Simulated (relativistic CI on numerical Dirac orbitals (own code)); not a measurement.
Calculated at this level of theory: Dirac-Coulomb-Breit CI, KLI orbitals optimised for each configuration, model QED, unscaled Slater integrals (own radial code, finite nucleus).

Configurations in the expansion (outside the closed core [Kr] 4d10): 4f¹⁴5s²5p², 4f¹⁴5s5p³, 4f¹⁴5s²5p5d, 4f¹⁴5p⁴, 4f¹⁴5s²5d², 4f¹⁴5s5p²5d, 4f¹⁴5s²5p5f, 4f¹⁴5p²5d², 4f¹⁴5s²5p5g, 4f¹⁴5s5p²5f, 4f¹²5s²5p⁴, 4f¹⁴5s²5f², 4f¹³5s²5p³, 4f¹⁴5p³5d, 4f¹³5s5p⁴, 4f¹⁴5s5p5d², 4f¹⁴5s5p²5g, 4f¹⁴5s²5p6s, 4f¹⁴5s²5d5f, 4f¹⁴5s²5d6s, 4f¹⁴5s²5g², 4f¹⁴5p²5f², 4f¹⁴5s²5p6p, 4f¹⁴5p³5f, 4f¹⁴5s²5d5g, 4f¹³5s5p³5d, 4f¹⁴5s5p5d5f, 4f¹³5s²5p²5d, 4f¹³5s²5p5d², 4f¹⁴5p³6s, 4f¹⁴5s5p5d6s, 4f¹⁴5s5p²6s, 4f¹⁴5s²5p6d, 4f¹⁴5s²5f6s, 4f¹⁴5p²5g², 4f¹⁴5s²6s². Levels of other configurations are missing.

At this charge energies of transitions that change n are usually good to better than 1 %, and those within a shell (Δn = 0) to a few per cent.

Outline of the computed level scheme of Cm XXXIII. Lowest level of each configuration: 4f¹⁴5s²5p² ³P0 at 0.000 eV; 4f¹⁴5s5p³ ³P°2 at 164.673 eV; 4f¹⁴5s²5p5d ³F°2 at 207.275 eV; 4f¹⁴5s5p²5d ³D1 at 282.847 eV; 4f¹³5s²5p³ ³G5 at 339.962 eV; 4f¹⁴5p⁴ ³P2 at 343.543 eV; 4f¹⁴5s²5p5f ³G3 at 366.842 eV.

Some strong electric-dipole decays among the lowest 45 levels: 4f¹⁴5s²5p5d ³D°1 → 4f¹⁴5s²5p² ³P0 (2.2e+12 s⁻¹); 4f¹⁴5s²5p5d ³P°0 → 4f¹⁴5s²5p² ³P1 (1.6e+12 s⁻¹); 4f¹⁴5s²5p5d ³F°3 → 4f¹⁴5s²5p² ¹D2 (1.5e+12 s⁻¹); 4f¹⁴5s²5p5d ³P°1 → 4f¹⁴5s²5p² ³P1 (1.4e+12 s⁻¹); 4f¹⁴5s5p³ ¹P°1 → 4f¹⁴5s²5p² ³P2 (1.1e+12 s⁻¹); 4f¹⁴5s²5p5d ³D°2 → 4f¹⁴5s²5p² ¹D2 (1.1e+12 s⁻¹); 4f¹⁴5s5p³ ¹D°2 → 4f¹⁴5s²5p² ¹D2 (9.3e+11 s⁻¹); 4f¹⁴5s5p³ ³P°2 → 4f¹⁴5s²5p² ³P2 (9.3e+11 s⁻¹).

LS names give the leading component of a level, which can be under half, so a name can repeat, a term be missing and a line seem to break the LS rules.

Timing: the calculation behind this needed 7 s of wall time on one thread (processor not recorded).
